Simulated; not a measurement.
Reaction (substitution at a C–C bond): `C=C([SiH3])C[SiH3]` + H–F → `C=C(F)[SiH3]` + `C[SiH3]`

Calculated with an electronic-structure code (gas phase, PBE0-D4/def2-TZVP geometries, no zero-point term in ΔE). CBS: MP2 limit from def2 TZ/QZ plus the TZ coupled-cluster correction, frozen cores. This one scheme is used for every species. DFT in def2-TZVPP. B3LYP here is the variant with VWN-RPA as its local correlation; programs differ in this. HSE06 is defined as in plane-wave codes. One conformer a species, not always the lowest.

| level | ΔE (kJ/mol) | difference from CCSD(T)/CBS |
| --- | --- | --- |
| r2SCAN-D4 | 23.4 | -21.1 |
| PBE0-D4 | 35.4 | -9.1 |
| B3LYP-D4 | 28.4 | -16.1 |
| HSE06-D4 | 35.1 | -9.4 |
| BLYP | 2.0 | -42.5 |
| r2SCAN0 | 26.9 | -17.6 |
| CCSD/def2-SVP | 28.3 | -16.2 |
| CCSD(T)/def2-SVP | 30.4 | -14.1 |
| HF/def2-TZVPP | 11.6 | -32.9 |
| CCSD(T)/def2-TZVPP | 40.5 | -4.0 |
| CCSD(T)/CBS | 44.5 | 0 |

Largest T1 diagnostic among the species: 0.013.

Leaving LDA and LC-ωPBE aside and taking each functional with its dispersion term where it has one, the values, not all of them listed here, spread over 19.1 kJ/mol, from B97M-V to PBE-QIDH. LDA lies +10.8 kJ/mol from PBE without D4. The D4 term adds +18.1 kJ/mol with B3LYP and +10.3 kJ/mol with PBE0; it sums over pairs of atoms, weighted by their polarisabilities, and B3LYP, whose exchange is more repulsive, gets the larger term. From PBE to PBE0 (25 % exact exchange), in def2-TZVPP and without D4, ΔE moves by +7.5 kJ/mol.

CCSD(T)/CBS has its own doubt, a few kJ/mol and more with outer-core shells, so smaller differences from it don't rank the levels.

Wall times of runs on species here (2 to 15 atoms): CCSD(T)/def2-SVP single point (4 runs), 0.15 to 9 s each; B3LYP-D4/def2-TZVPP single point (4 runs), 0.25 to 8.5 s each; B97M-V/def2-TZVPP single point (4 runs), 0.45 to 11 s each; PBE0-D4/def2-TZVP vibrational analysis (4 runs), 1.2 s to 4.7 min each. They ran on 2 to 4 threads of Arm Neoverse V2 or Intel Xeon Platinum 8488C (where recorded). Some hosts were shared, so the times are rough. The program was a development build.
